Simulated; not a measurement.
Reactions of `C[SiH2][SiH](N)Cl`.

Program: an electronic-structure code. Geometries: PBE0-D4/def2-TZVP. ΔE: electronic, gas phase. CCSD(T)/CBS adds triple-zeta CCSD(T) − MP2 to the extrapolated MP2 energy (def2 sets, frozen cores). This one scheme is used for every species. Functionals use def2-TZVPP. Elements past krypton have def2 core potentials. For Br, Sn outer-core shells are correlated without core-valence functions, which leaves a few kJ/mol of doubt a bond. Scalar relativity is left out up to krypton. One conformer a species, not always the lowest.

```
                                                                         reaction  HF/CBS(def2) (kcal/mol)  CCSD/CBS(def2) (kcal/mol)  ωB97M-V (kcal/mol)  PBE0-D4 (kcal/mol)
`C[SiH2][SiH](N)Cl` + `C[O][AlH][SH]` → `C[SiH2][SiH2]Cl` + `C[O][Al]([NH2])[SH]`                     -6.8                       -6.5                -5.3                -5.4
                `C[SiH2][SiH](N)Cl` + `N[Si]Br` → `N[SiH2][SiH](N)Cl` + `C[Si]Br`                     17.9                       18.4                19.4                19.4
                             `C[SiH2][SiH](N)Cl` + H₂O → `C[SiH2][SiH](N)O` + HCl                      1.0                        3.0                 2.8                 4.3
                `C[SiH2][SiH](N)Cl` + `CC(O)CF` → `C[SiH2][SiH](F)Cl` + `CC(O)CN`                    -20.0                      -21.4               -20.2               -20.0
                           `C[SiH2][SiH](N)Cl` + HCl → `C[SiH2][SiH](Cl)Cl` + NH₃                     -9.1                       -9.4                -9.6               -10.1
                              `C[SiH2][SiH](N)Cl` + H₂ → `N[SiH]([SiH3])Cl` + CH₄                    -12.0                       -7.2                -6.3                -6.4
          `C[SiH2][SiH](N)Cl` + `CC(F)(F)Cl` → `C[SiH2][SiH](Cl)Cl` + `CC(N)(F)F`                    -19.9                      -18.1               -17.7               -18.0
 `C[SiH2][SiH](N)Cl` + `[OH][SnH2][OH]` → `C[SiH2][SiH](O)Cl` + `[NH2][SnH2][OH]`                     -2.2                       -1.3                -0.9                -0.6
              `C[SiH2][SiH](N)Cl` + `BCOC(F)F` → `C[SiH2]OC(F)F` + `BC[SiH](N)Cl`                    -52.9                      -51.5               -51.4               -46.6
                `C[SiH2][SiH](N)Cl` + `O[SiH3]` → `N[SiH](Cl)O[SiH3]` + `C[SiH3]`                    -39.2                      -32.8               -32.5               -27.7
```

Task: Give the CCSD(T)/CBS values in the same order. (An estimate is asked.)

Result: The calculation gave: -6.2, 18.7, 3.3, -21.4, -9.6, -6.3, -17.5, -1.1, -51.1, -31.8 kcal/mol.

Largest T1 diagnostic: 0.014, for `[OH][SnH2][OH]`.

Wall-clock times of runs on species here (2 to 14 atoms): PBE0-D4/def2-TZVPP single point (29 runs), 0.05 to 8.5 s each on 2 to 4 threads, plus one NVIDIA H100 GPU for one of the runs; wB97M-V/def2-TZVPP single point (29 runs), 0.15 to 27 s each on 2 to 4 threads, plus one NVIDIA H100 GPU for one of the runs; PBE0-D4/def2-TZVP relaxation (29 runs), 0.15 to 72 s each on 2 to 4 threads, plus one NVIDIA H100 GPU for one of the runs; PBE0-D4/def2-TZVP vibrational analysis (25 runs), 0.15 s to 7.8 min each on 2 to 4 threads, plus one NVIDIA H100 GPU for one of the runs. They ran on various AMD EPYC, Arm Neoverse and Intel Xeon processors (where recorded). Some hosts and some GPUs were shared, and the program was a development build.
